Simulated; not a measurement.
Two members of one family (B2H6-nXn), computed with an electronic-structure code in the gas phase. The two geometries come from different levels. A negative affinity means that the extra electron isn't bound at that geometry and level; within about 0.2 eV of zero the sign isn't settled. Binding counts from free atoms in the multiplicity of their measured ground term, without zero-point energy. A dash marks a value that wasn't run or was left out as unsound. The structures are stationary points that may keep the symmetry of their start. Remarks come from the PBE and PBE0 runs and from stability tests at other levels; not every state was tested. A HOMO above zero means that the electron is unbound at that level and held by the basis, or that self-interaction error raises the level; the energy of removing that electron tells which. HOMO above LUMO (over both spins in singlets and doublets, within one spin in higher multiplets; at PBE or PBE0), or a gap under 0.15 eV within one spin, warns that the state may not be the lowest or that an electron is smeared out.

First: diborane 1,1-di Me (singlet, charge 0, PBE0-D4/def2-SVP geometry).

```
atom   x (Å)   y (Å)   z (Å)
  B1  -0.024   0.059   0.005
  C2  -1.475   0.240   0.609
  C3   0.825   1.304  -0.472
  H4   0.731  -0.731   0.834
  B5   0.668  -1.587  -0.141
  H6   0.015  -2.532   0.226
  H7   1.774  -1.718  -0.602
  H8  -0.046  -0.897  -0.979
  H9  -2.130   0.739  -0.126
 H10  -1.441   0.906   1.487
 H11  -1.958  -0.701   0.912
 H12   0.975   2.004   0.368
 H13   0.273   1.868  -1.243
 H14   1.814   1.045  -0.880
```

```
               level  HOMO (eV)  LUMO (eV)  gap (eV)  vertical EA (eV)  binding per atom (eV)
     PBE-D4/def2-SVP      -7.37      -1.23      6.13                 –                   3.83
    PBE-D4/def2-TZVP      -7.47      -1.34      6.14                 –                   3.80
   PBE-D4/def2-TZVPD      -7.49      -1.36      6.12             -0.54                   3.81
r2SCAN-D4/def2-TZVPD      -7.78      -0.99      6.79             -0.73                   3.79
    PBE0-D4/def2-SVP      -8.81      -0.25      8.56                 –                   3.81
```

Remarks: HOMO above zero (-1 doublet).

Second: diborane mono Et (singlet, charge 0, PBE-D4/def2-SVP geometry).

```xyz
14

B    -0.4070   -0.3266   -0.9245
C    -0.7758   -0.6910    0.5717
C     0.0224   -0.0330    1.7022
H    -1.0169   -0.8301   -1.8488
H     0.9182   -0.4874   -1.1867
B     0.8869    0.8145   -1.3969
H     1.5510    1.3671   -0.5460
H     1.0767    1.0149   -2.5767
H    -0.3916    1.0168   -1.1421
H    -0.7192   -1.8022    0.6506
H    -1.8648   -0.4822    0.6909
H    -0.0613    1.0732    1.6722
H    -0.3227   -0.3634    2.7028
H     1.1040   -0.2706    1.6311
```

**Question.** Estimate the same table for the second.

**Answer.** 
```tsv
level	HOMO (eV)	LUMO (eV)	gap (eV)	vertical EA (eV)	binding per atom (eV)
PBE-D4/def2-SVP	-7.27	-1.53	5.74	–	3.79
PBE-D4/def2-TZVP	-7.35	-1.60	5.75	–	3.77
PBE-D4/def2-TZVPD	-7.36	-1.61	5.75	-0.61	3.77
r2SCAN-D4/def2-TZVPD	-7.65	-1.26	6.38	-0.80	3.74
PBE0-D4/def2-SVP	-8.69	-0.54	8.15	–	3.77
```

Remarks: HOMO above zero (-1 doublet), gap within one spin near zero at PBE or PBE0 (-1 doublet).

Timing: 22 timed runs behind this (inputs of 14 atoms) took 0.65 to 47 s of wall time each (median 2.3 s), on 4 threads of Arm Neoverse V2. For example: PBE-D4/def2-SVP single point (2 runs), 0.65 to 0.75 s each; PBE0-D4/def2-SVP single point (2 runs), 0.65 to 0.85 s each; PBE-D4/def2-TZVP single point (6 runs), 1.3 to 2.9 s each; PBE-D4/def2-SVP relaxation, 5.5 s; PBE-D4/def2-TZVPD single point (4 runs), 1.8 to 32 s each; r2SCAN-D4/def2-TZVPD single point (4 runs), 3.2 to 47 s each. Launch command: `dft run in.yaml --threads 4 --pin off --events-out ev --progress --plain --max-ram 3916MiB`. This isn't a like-for-like benchmark. The hosts were shared, so the times are rough. The program was a development build.
